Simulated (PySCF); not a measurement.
# Working out the excitation energy of Po

Po [Xe] 4f14 5d10 6s2 6p4 (3P) → Po [Xe] 4f14 5d10 6s1 6p5 (3P). All numbers are calculated (PySCF 2.14, scalar relativity through the core potential, in aug-cc-pVTZ-PP with ECP60MDF). Frozen: 5s2 5p6 5d10. Energies in hartree (1 hartree = 27.21139 eV):

```tsv
part	Po (lower)	Po (upper)
UHF	-236.726160	-236.288006
CCSD correlation	-0.088845	-0.194467
(T)	-0.002646	-0.180045
```

Question: What does Hartree-Fock give?

Answer: (-236.288006) − (-236.726160) = 0.438154 hartree = 11.923 eV.

Question: What do CCSD and CCSD(T) give?

Answer: The CCSD correlation energies differ by -0.105622 hartree = -2.874 eV and the triples by -0.177399 hartree = -4.827 eV, so CCSD gives 9.049 eV and CCSD(T) 4.222 eV.

The coupled-cluster amplitudes are large, so a single reference is strained.
